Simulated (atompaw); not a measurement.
# Cutoff test, hydrogen (H), PAW (atompaw)

H (Z = 1), PAW, made with atompaw 4.2.0.5 (LDA (PW92), scalar-relativistic). Core none, reference 1s1. Waves: 1s (bound): rc 1.20 bohr; 1s channel at 2.15 Ry: rc 1.20 bohr; 2p channel at -0.2 Ry: rc 1.20 bohr. Local part: ultrasoft scheme with l = 2 at 0 Ry, radius 0.90 bohr. Core correction: none. Augmentation charge: sinc compensation charge, radius 0.90 bohr; PAW radius 1.20 bohr; waves and projectors: modrrkj vanderbiltortho.

The pseudo-atom Hamiltonian at the reference potential is diagonalised in spherical Bessel functions j_l(qr) that vanish at 20 bohr, with q² up to the cutoff. All-electron valence levels (Ry): 1s -0.4669.

Problem. How do the lowest levels (Ry) of each channel move with the cutoff, and are there ghosts?

Solution.

```csv
cutoff (Ry),s #1,p #1,p #2,d #1,d #2,f #1,Σ f·Δε (mRy)
8,-0.4531,0.0304,0.1005,0.0772,0.1860,0.1190,13.8
10,-0.4592,0.0304,0.1004,0.0772,0.1860,0.1190,7.7
12,-0.4628,0.0304,0.1004,0.0772,0.1860,0.1190,4.1
18,-0.4662,0.0303,0.1004,0.0772,0.1860,0.1190,0.8
21,-0.4666,0.0303,0.1004,0.0772,0.1860,0.1190,0.4
25,-0.4668,0.0303,0.1004,0.0772,0.1860,0.1190,0.2
400,-0.4669,0.0303,0.1004,0.0772,0.1860,0.1190,0.0
```

Result: no extra level below or beside the all-electron valence levels (s, p, d, f tested); 10 mRy is reached at 10 Ry and 1 mRy at 18 Ry.

Time and hardware: the atompaw run behind this took 0.17 s (wall time) on one thread (processor not recorded).
